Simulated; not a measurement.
`CC(C)(C)c1ccccc1C(=O)O` + `CCO` → `CCOC(C)(C)C` + `O=C(O)c1ccccc1`  (substitution at a C–C bond)

Computed with an electronic-structure code on PBE0-D4/def2-TZVP structures; ΔE is electronic, products minus reactants. CBS: MP2 limit from def2 TZ/QZ plus the TZ coupled-cluster correction, frozen cores. DFT in def2-TZVPP. B3LYP here is the variant with VWN-RPA as its local correlation; programs differ in this. HSE06 is defined as in plane-wave codes. One conformer a species, not always the lowest.

`CC(C)(C)c1ccccc1C(=O)O`:

```xyz
27

C    -1.946   -0.193    0.799
C    -0.540    0.346    1.085
C     0.133   -0.467    2.199
C    -0.722    1.774    1.607
C     0.329    0.317   -0.176
C     1.091    1.437   -0.509
C     1.882    1.499   -1.645
C     1.920    0.432   -2.522
C     1.166   -0.688   -2.232
C     0.400   -0.768   -1.069
C    -0.242   -2.095   -0.859
O    -0.140   -2.796    0.114
O    -0.924   -2.495   -1.947
H    -2.410    0.348   -0.029
H    -1.957   -1.257    0.570
H    -2.573   -0.055    1.684
H     0.260   -1.509    1.915
H    -0.478   -0.422    3.106
H     1.115   -0.048    2.433
H    -1.146    2.437    0.848
H     0.212    2.209    1.967
H    -1.411    1.752    2.454
H     1.066    2.303    0.135
H     2.458    2.395   -1.845
H     2.522    0.469   -3.422
H     1.173   -1.535   -2.907
H    -1.239   -3.390   -1.754
```

`CCO`:

```xyz
9

C    -0.070   -0.845    0.340
C    -0.347    0.552   -0.172
O     0.799    1.379   -0.160
H    -0.987   -1.439    0.363
H     0.346   -0.809    1.349
H     0.644   -1.366   -0.306
H    -1.074    1.053    0.472
H    -0.785    0.507   -1.179
H     1.472    0.967   -0.708
```

`CCOC(C)(C)C`:

Cartesian coordinates in Å:
```
C 2.398 -1.010 -1.259
C 1.356 -0.823 -0.184
O 0.395 0.080 -0.671
C -0.710 0.400 0.173
C -0.242 1.057 1.467
C -1.517 1.389 -0.649
C -1.549 -0.838 0.471
H 2.871 -0.057 -1.503
H 1.943 -1.408 -2.168
H 3.171 -1.706 -0.924
H 0.898 -1.791 0.064
H 1.827 -0.440 0.731
H 0.413 1.903 1.246
H 0.298 0.358 2.109
H -1.100 1.425 2.032
H -2.406 1.713 -0.104
H -1.831 0.928 -1.588
H -0.910 2.265 -0.885
H -1.017 -1.550 1.106
H -1.825 -1.340 -0.459
H -2.465 -0.554 0.994
```

`O=C(O)c1ccccc1`:

Cartesian coordinates in Å:
```
O -0.595 -1.393 2.541
C -1.066 -0.826 1.589
O -2.393 -0.657 1.443
C -0.281 -0.250 0.476
C -0.885 0.396 -0.599
C -0.104 0.918 -1.616
C 1.277 0.798 -1.563
C 1.882 0.154 -0.491
C 1.105 -0.369 0.527
H -2.801 -1.067 2.217
H -1.963 0.485 -0.632
H -0.573 1.421 -2.453
H 1.887 1.208 -2.360
H 2.961 0.060 -0.451
H 1.550 -0.877 1.374
```

```tsv
level	ΔE (kJ/mol)	difference from CCSD(T)/CBS
LDA (SPW92)	-10.1	-3.3
PBE-D4	-9.8	-3.0
revPBE-D4	-4.9	1.9
BLYP-D4	-14.1	-7.3
r2SCAN-D4	-17.4	-10.6
B97M-V	-19.5	-12.7
PBE0-D4	-10.3	-3.5
B3LYP-D4	-15.9	-9.1
r2SCANh-D4	-16.9	-10.1
r2SCAN0-D4	-16.2	-9.4
HSE06-D4	-10.9	-4.1
BHLYP-D4	-20.0	-13.2
CAM-B3LYP-D4	-19.7	-12.9
ωB97X-V	-15.6	-8.8
ωB97M-V	-12.4	-5.6
PBE-QIDH	-9.4	-2.6
PBE	-21.3	-14.5
revPBE	-27.4	-20.6
BLYP	-35.6	-28.8
r2SCAN	-21.8	-15.0
B3LYP	-33.4	-26.6
r2SCANh	-21.6	-14.8
r2SCAN0	-21.2	-14.4
HSE06	-21.2	-14.4
BHLYP	-34.2	-27.4
CAM-B3LYP	-31.1	-24.3
RPA@PBE/def2-TZVPP	-5.7	1.1
HF/def2-SVP	-50.4	-43.6
CCSD/def2-SVP	-15.5	-8.7
CCSD(T)/def2-SVP	-10.1	-3.3
HF/def2-TZVPP	-47.5	-40.7
MP2/def2-TZVPP	7.2	14.0
CCSD/def2-TZVPP	-11.6	-4.8
CCSD(T)/def2-TZVPP	-5.4	1.4
HF/def2-QZVPP	-47.6	-40.8
MP2/def2-QZVPP	6.4	13.2
SCS-MP2/def2-QZVPP	-3.9	2.9
HF/CBS(def2)	-47.6	-40.8
MP2/CBS(def2)	5.8	12.6
CCSD/CBS(def2)	-13.0	-6.2
CCSD(T)/CBS	-6.8	0
```

Largest T1 diagnostic among the species: 0.014.

In def2-TZVPP, CCSD(T) changes the Hartree–Fock value by +42.1 kJ/mol (the triples alone add +6.2 kJ/mol) and MP2 changes it by +54.8 kJ/mol. Leaving LDA and LC-ωPBE aside and taking each functional with its dispersion term where it has one, the values, not all of them listed here, spread over 15.2 kJ/mol, from B2PLYP to revPBE-D4. LDA lies +11.2 kJ/mol from PBE without D4. The D4 term adds +17.5 kJ/mol with B3LYP and +10.8 kJ/mol with PBE0; it sums over pairs of atoms, weighted by their polarisabilities, and B3LYP, whose exchange is more repulsive, gets the larger term.

CCSD(T)/CBS has its own doubt, a few kJ/mol and more with outer-core shells, so smaller differences from it don't rank the levels.

Wall-clock times of runs on species here (9 to 27 atoms): r2SCANh-D4/def2-TZVPP single point (4 runs), 3.1 to 3.5 s each on 2 to 4 threads, plus one NVIDIA H100 GPU for 3 of the runs; BHLYP-D4/def2-TZVPP single point (4 runs), 2.3 to 6.5 s each on 2 to 4 threads, plus one NVIDIA H100 GPU for 3 of the runs; r2SCAN0-D4/def2-TZVPP single point (4 runs), 3.2 to 4.6 s each on 2 to 4 threads, plus one NVIDIA H100 GPU for 3 of the runs; wB97X-V/def2-TZVPP single point (4 runs), 4.2 to 9 s each on 2 to 4 threads, plus one NVIDIA H100 GPU for 3 of the runs; wB97M-V/def2-TZVPP single point (4 runs), 6.5 to 11 s each on 2 to 4 threads, plus one NVIDIA H100 GPU for 3 of the runs; PBE0-D4/def2-TZVP vibrational analysis (2 runs), 63 s to 4.2 min each on 2 threads, plus one NVIDIA H100 GPU for one of the runs. The processor was AMD EPYC 7R13 (where recorded). Some hosts and some GPUs were shared, so the times are rough. The program was a development build.
